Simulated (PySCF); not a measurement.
Isomers of C5H2F3N, mass 133.014 u with the commonest isotopes. Theory: B3LYP/def2-SVPD in PySCF (dipole) on a GFN2-xTB geometry, gas phase. One conformer each, none proved a minimum here; rigid rotors.

Task: Order these by radius of gyration √(Σ m r²/M), largest first.
A. `[H]/N=C\C#CC(F)=C(F)F`
B. `[N:1]#[C:2][C@@:3]1([F:4])[C:5]([F:6])=[C:7]1[CH2:8][F:9]` with C5–C7–C8–F9 142°
C. `[N:1]#[C:2][CH2:3][C:4]1([F:5])[C:6]([F:7])=[C:8]1[F:9]` with C2–C3–C4–F5 -178°

Result: A (2.473 Å), B (2.110 Å), C (2.037 Å).

Task: Order these by rotational constant A, largest first.
A. `[H]/N=C\C#CC(F)=C(F)F`
B. `[N:1]#[C:2][C@@:3]1([F:4])[C:5]([F:6])=[C:7]1[CH2:8][F:9]` with C5–C7–C8–F9 142°
C. `[N:1]#[C:2][CH2:3][C:4]1([F:5])[C:6]([F:7])=[C:8]1[F:9]` with C2–C3–C4–F5 -178°

Result: A (3399 MHz), C (1744 MHz), B (1662 MHz).

Task: Order these by out-of-plane moment Σ m c² = (Ia + Ib − Ic)/2, smallest first.
A. `[H]/N=C\C#CC(F)=C(F)F`
B. `[N:1]#[C:2][C@@:3]1([F:4])[C:5]([F:6])=[C:7]1[CH2:8][F:9]` with C5–C7–C8–F9 142°
C. `[N:1]#[C:2][CH2:3][C:4]1([F:5])[C:6]([F:7])=[C:8]1[F:9]` with C2–C3–C4–F5 -178°

Result: A (0.00 u·Å²), B (83.74 u·Å²), C (133.16 u·Å²).

| SMILES | point group | Ia (u·Å²) | Ib (u·Å²) | Ic (u·Å²) | κ | μa (D) | μb (D) | μc (D) |
| --- | --- | --- | --- | --- | --- | --- | --- | --- |
| N#CCC1(F)C(F)=C1F | near Cs | 289.71 | 395.25 | 418.65 | -0.73 | 0.78 | 2.18 | 0.02 |
| N#C[C@@]1(F)C(F)=C1CF | C1 | 304.14 | 372.05 | 508.71 | 0.09 | 2.28 | 4.16 | 0.68 |
| [H]/N=C\C#CC(F)=C(F)F | Cs | 148.70 | 664.79 | 813.49 | -0.90 | 0.89 | 0.07 | 0.00 |

Time and hardware: 3 timed runs behind this (TDDFT B3LYP/def2-SVPD; inputs of 11 atoms) needed 42 to 53 s of wall time each, on one thread of various AMD EPYC and Arm Neoverse processors. The hosts were shared with other jobs, which can slow a run.
